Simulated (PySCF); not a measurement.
Isomers of C8H8OS. Method used: PySCF, PBE0-D3(BJ)/def2-SVP geometry optimisation, gas phase. One conformer each; no zero-point energy, no entropy. No frequencies were run at this level. Point groups hold within 0.08 Å.

**Question.** Order them by energy at this level, lowest first, and give relative energies in kJ/mol.
A. `[CH2:1]=[CH:2][S@@:3](=[O:4])[c:5]1[cH:6][cH:7][cH:8][cH:9][cH:10]1` with C1–C2–S3–O4 9°, C2–S3–C5–C6 -100°
B. `[O:1]=[S@@:2]1[CH2:3][CH2:4][c:5]2[cH:6][cH:7][cH:8][cH:9][c:10]21` with O1–S2–C3–C4 -73°, S2–C3–C4–C5 -37°, C3–C4–C5–C6 -159°, O1–S2–C10–C9 -89°
C. `[CH3:1][C:2](=[S:3])[c:4]1[cH:5][cH:6][c:7]([OH:8])[cH:9][cH:10]1` with C1–C2–C4–C5 0°, C6–C7–O8–H 180°

**Answer.** C (0.0), B (105.3), A (214.2).

As drawn, the lowest has an O–H bond and a C=S bond, which the highest lacks; the highest has an S=O bond and a C=C bond outside aromatic rings, which the lowest lacks.

```
              SMILES      E (Eh)  E rel (kJ/mol)  dipole (D)  point group       A, B, C (MHz)
   CC(=S)c1ccc(O)cc1  -782.10724             0.0        3.15           Cs  2949, 634.2, 523.7
 O=[S@@]1CCc2ccccc21  -782.06714           105.3        4.14           C1   2313, 1002, 775.8
C=C[S@@](=O)c1ccccc1  -782.02565           214.2        3.63           C1  2467, 754.2, 708.1
```

Cost: 3 timed runs behind this (PBE0-D3(BJ)/def2-SVP geometry optimisation; inputs of 18 atoms) took 1.7 to 2.4 min of wall time each, on one thread of AMD EPYC 7R43 (where recorded). Some hosts were shared, so the times are rough.
